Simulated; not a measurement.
Program: an electronic-structure code. Geometries: PBE0-D4/def2-TZVP. ΔE: electronic, gas phase. CCSD(T)/CBS adds triple-zeta CCSD(T) − MP2 to the extrapolated MP2 energy (def2 sets, frozen cores). This one scheme is used for every species. Functionals use def2-TZVPP. Each species was taken in one conformer, which may not be the lowest.

Reaction (ligand exchange at the Si–F bond): `C=C[Si](N)(O)F` + NH₃ → `C=C[Si](N)(N)O` + H–F

`C=C[Si](N)(O)F`:

```xyz
12

C     0.538    1.533    1.034
C    -0.048    0.353    1.224
Si   -0.345   -0.865   -0.132
N     0.707   -0.533   -1.425
O    -1.883   -0.910   -0.688
F    -0.160   -2.318    0.501
H     0.695    2.240    1.843
H     0.886    1.842    0.052
H    -0.380    0.101    2.230
H     0.534   -0.945   -2.329
H     1.693   -0.406   -1.265
H    -2.236   -0.094   -1.045
```

NH₃:

Cartesian coordinates in Å:
```
N -0.146 -0.023 0.240
H 0.395 0.833 0.209
H 0.504 -0.790 0.121
H -0.753 -0.020 -0.570
```

`C=C[Si](N)(N)O`:

Z-matrix (Å, degrees):
```
Si
C 1 1.857
N 1 1.718 2 118.9
N 1 1.708 2 107.5 3 117.6
O 1 1.651 2 102.5 3 -116.3
C 2 1.331 1 123.9 3 -92.5
H 2 1.089 1 118.2 3 86.6
H 3 1.007 1 118.9 2 -72.2
H 3 1.008 1 119.2 2 68.1
H 4 1.006 1 121.1 2 44.2
H 4 1.006 1 120.5 2 -166.1
H 5 0.958 1 116.1 2 178.4
H 6 1.087 2 122.4 1 179.1
H 6 1.087 2 121.4 1 -0.8
```

H–F:

```xyz
2

F     0.298   -0.310    0.164
H    -0.298    0.310   -0.164
```

```csv
species,ωB97X-V energy (Eh)
`C=C[Si](N)(O)F`,-599.28204
NH₃,-56.56247
`C=C[Si](N)(N)O`,-555.35426
H–F,-100.45411
```

(1) Work out ΔE.

Largest T1 diagnostic among the species: 0.011.

## Answers

(1) ΔE = (-555.35426) + (-100.45411) − (-599.28204) − (-56.56247) = 0.03614 Eh = +0.98 eV. CCSD(T)/CBS gives +0.94 eV.

The D4 term adds −0.07 eV with B3LYP and −0.04 eV with PBE0; it sums over pairs of atoms, weighted by their polarisabilities, and B3LYP, whose exchange is more repulsive, gets the larger term. In def2-TZVPP, CCSD(T) changes the Hartree–Fock value by −0.18 eV (the triples alone add −0.02 eV) and MP2 changes it by −0.22 eV.

B3LYP here is the variant with VWN-RPA as its local correlation; programs differ in this.

Wall times of runs on species here (2 to 14 atoms): PBE0-D4/def2-TZVPP single point (4 runs), 0.15 to 4.2 s each on 2 to 4 threads, plus one NVIDIA H100 GPU for one of the runs; wB97X-V/def2-TZVPP single point (4 runs), 0.4 to 14 s each on 2 to 4 threads, plus one NVIDIA H100 GPU for one of the runs; PBE0-D4/def2-TZVP vibrational analysis (3 runs), 1.2 s to 3.8 min each on 2 to 4 threads; PBE0-D4/def2-TZVP relaxation (4 runs), 0.76 to 55 s each on 2 to 4 threads, plus one NVIDIA H100 GPU for one of the runs. The processor was AMD EPYC 7R13 (where recorded). Some hosts and some GPUs were shared with other jobs. The program was a development build.
